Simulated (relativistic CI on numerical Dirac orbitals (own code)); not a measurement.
Electric-dipole lines of Sg⁹⁴⁺

These numbers are calculated, not measured: Dirac-Coulomb-Breit CI, separate exchange-only KLI orbitals for each configuration, a model potential for QED, unscaled Slater integrals (own radial code, finite nucleus).

Configuration list (outside the closed core [Ne]): 3s2, 3s 3p, 3p2, 3s 3d, 3d2, 3p 3d, 3p 4s, 3s 4s, 3d 4s, 3s 4p, 3s 4d, 3s 4f, 3s 5s, 3s 5p, 4s2, 3s 5d. Levels of other configurations are missing.

```
λ vac (nm)             Lower             Upper   A (s⁻¹)        gf  Branching (%)
   0.12690   3s 3p 3P°_2 [5]   3s 5d 3D_3 [66]  3.06e+14  5.16e-01           72.4
   0.13855   3s 3p 3P°_1 [3]   3s 4d 3D_2 [45]  3.40e+14  4.89e-01           72.2
   0.17926   3s 3p 3P°_2 [5]   3s 4d 3D_3 [46]  5.73e+14  1.93e+00           99.7
   0.18073   3s 3p 1P°_1 [6]   3s 4d 1D_2 [47]  5.11e+14  1.25e+00           88.7
   0.18566      3p2 1D_2 [7]  3s 4f 3F°_3 [49]  4.53e+14  1.64e+00           35.8
   0.18660    3s 3d 3D_1 [9]  3s 4f 3F°_2 [48]  1.03e+15  2.68e+00           81.6
   0.18754   3s 3d 3D_2 [10]  3s 4f 3F°_3 [49]  7.14e+14  2.64e+00           56.5
   0.19698   3s 3d 3D_3 [13]  3s 4f 3F°_4 [50]  1.18e+15  6.16e+00           99.4
   0.19754   3s 3d 1D_2 [14]  3s 4f 1F°_3 [51]  1.12e+15  4.58e+00           94.8
   0.22263   3s 3p 3P°_2 [5]   3s 4s 3S_1 [36]  3.05e+14  6.81e-01           66.0
   0.47864   3s 3p 3P°_1 [3]   3s 3d 3D_2 [10]  1.27e+14  2.19e+00          100.0
   0.47906  3p 3d 3F°_2 [11]     3d2 3F_2 [23]  5.75e+13  9.90e-01           51.4
   0.48062   3s 3p 3P°_0 [2]    3s 3d 3D_1 [9]  5.20e+13  5.40e-01           80.9
   0.48129   3s 3p 3P°_2 [5]     3p2 3P_2 [17]  7.58e+13  1.32e+00           50.5
   0.48236      3p2 3P_1 [8]  3p 3d 3P°_1 [21]  6.39e+13  6.69e-01           48.4
   0.48246      3p2 1D_2 [7]  3p 3d 3D°_2 [19]  6.41e+13  1.12e+00           48.9
   0.48282   3s 3d 3D_3 [13]  3p 3d 3D°_3 [27]  4.21e+13  1.03e+00           55.1
   0.48323   3s 3p 3P°_0 [2]      3p2 3P_1 [8]  3.67e+13  3.86e-01           53.4
   0.48337      3p2 3P_0 [4]  3p 3d 3D°_1 [12]  7.54e+13  7.92e-01           99.7
   0.48386  3p 3d 3F°_3 [16]     3d2 1G_4 [31]  5.32e+13  1.68e+00           96.4
   0.48462      3s2 1S_0 [1]   3s 3p 1P°_1 [6]  1.02e+14  1.07e+00           99.9
   0.48637   3s 3p 1P°_1 [6]     3p2 1S_0 [18]  1.49e+14  5.27e-01           99.9
   0.48805    3s 3d 3D_1 [9]  3p 3d 3D°_2 [19]  4.64e+13  8.29e-01           35.4
   0.49100  3p 3d 3D°_1 [12]     3d2 3F_2 [23]  5.42e+13  9.79e-01           48.4
   0.49138   3s 3d 3D_3 [13]  3p 3d 3F°_4 [25]  7.20e+13  2.35e+00           99.9
   0.49257   3s 3p 1P°_1 [6]     3p2 3P_2 [17]  7.39e+13  1.34e+00           49.3
   0.49258   3s 3d 3D_2 [10]  3p 3d 3F°_3 [20]  1.25e+14  3.17e+00           99.3
   0.49313   3s 3d 1D_2 [14]  3p 3d 1D°_2 [26]  5.79e+13  1.06e+00           75.3
    1.1926   3s 4s 3S_1 [36]  3s 4p 3P°_2 [42]  1.77e+13  1.88e+00           22.9
    1.6171   3s 3p 3P°_2 [5]   3s 3d 3D_3 [13]  1.93e+12  5.30e-01          100.0
```

Terms are leading LS components. Brackets give the number of a level in order of energy, since labels repeat. The list gives strong lines, with weight on those to low levels, without lines whose two gauges differ by over a factor of 2.5. Levels whose partners in the same complex of configurations lie outside the list can be far off, and so can their lines. Rates are taken at the computed energies, electric ones in the length gauge.

At this charge energies of transitions that change n are usually good to better than 1 %, and those within a shell (Δn = 0) to a few per cent.

LS names give the leading component of a level, which can be under half, so a name can repeat, a term be missing and a line seem to break the LS rules.

Cost: the calculation behind this needed 0.76 s of wall time on one thread (processor not recorded).
